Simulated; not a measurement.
Born–Oppenheimer molecular dynamics of H$_{5}$NS$_{2}$Si$_{2}$ (10 atoms, charge 0, multiplicity 1). It starts from a relaxed structure.

Theory: UHF/STO-3G.

```
ensemble                      : NVE (velocity Verlet)
time step                     : 2.5 fs
steps asked                   : 40
starting velocities drawn for : 3000 K
seed                          : 127078
```

First frame:

```xyz
10
Properties=species:S:1:pos:R:3
S -0.779 2.114 1.651
S -0.013 0.393 2.517
Si -0.183 -1.021 0.935
N 0.898 -0.600 -0.342
Si 0.756 -0.922 -2.041
H -2.030 1.972 2.093
H -1.494 -0.941 0.362
H 1.855 -0.427 -0.038
H 1.654 -0.034 -2.712
H -0.581 -0.586 -2.423
```

Q: What does the run give?

A: The run went to its last step.

```yaml
steps_done: 40
time_covered: 100 fs
mean_temperature_over_the_second_half: 77564 K
spread_of_the_potential_energy_over_the_second_half: 17.2 meV per atom
mean_potential_energy_of_the_second_half_above_the_start: 638.7 meV per atom
```

The conserved energy changed by up to 8400 meV per atom, so the integration failed: the time step of 2.5 fs is too long for the fastest motions that this run met, and the later frames carry no physical meaning.

Q: What happens to the structure?

A: Parted: Si3–N4 1.72 → 4.28 Å, N4–H8 1.02 → 116.46 Å. It ends as H + H2NSi + H2S2Si. Pairs count as bonded within 1.25 times the sum of covalent radii (0.12 Å more for H–H). This is one draw of velocities; another would differ in detail.

Q: How do temperature and energy run in time?

A: 
```
time (fs)  T (K)  potential energy less start (eV)  conserved less start (meV/atom)
        0   3000                             0.000                             0.00
      7.5  16485                             7.674                          2161.80
       15  77823                             6.152                          8352.46
     22.5  78480                             5.401                          8345.36
       30  78647                             5.228                          8345.32
     37.5  77579                             6.395                          8351.50
       45  77795                             6.117                          8346.09
     52.5  77429                             6.542                          8350.73
       60  77405                             6.556                          8349.67
     67.5  77787                             6.128                          8346.43
       75  77613                             6.363                          8351.86
     82.5  77770                             6.184                          8350.24
       90  77569                             6.345                          8345.57
     97.5  77475                             6.475                          8348.74
```

The run took 65 s on 1 thread of Arm Neoverse V2, on a shared host, peak memory 0.14 GiB.
